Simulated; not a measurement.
The numbers below are computed, except where a source is named.
The nitrogen ion N0.5+, 6.5 electrons, occupied as [He] 2s2 2p(up 1.5, down 1) (fractional occupations, a model configuration). Code: a radial shooting solver on a logarithmic mesh with Libxc functionals. Model: scalar-relativistic Kohn-Sham, PBE, spin-polarised, spherical densities, finite nucleus; Fermi nuclear charge, rms radius 2.5582 fm.

X-ray form factor f0, the Fourier transform of the density (f0(0) = 6.5):

sin(theta)/lambda (1/angstrom)  f0 (electrons)
0.05                                     6.318
0.1                                      5.828
0.15                                     5.156
0.2                                      4.438
0.25                                     3.772
0.3                                      3.207
0.4                                      2.406
0.5                                      1.952
0.6                                      1.701
0.8                                      1.443
1                                        1.263
1.25                                     1.045
1.5                                      0.842
2                                        0.525

The run behind this took 0.09 s of wall time on one thread (processor not recorded).
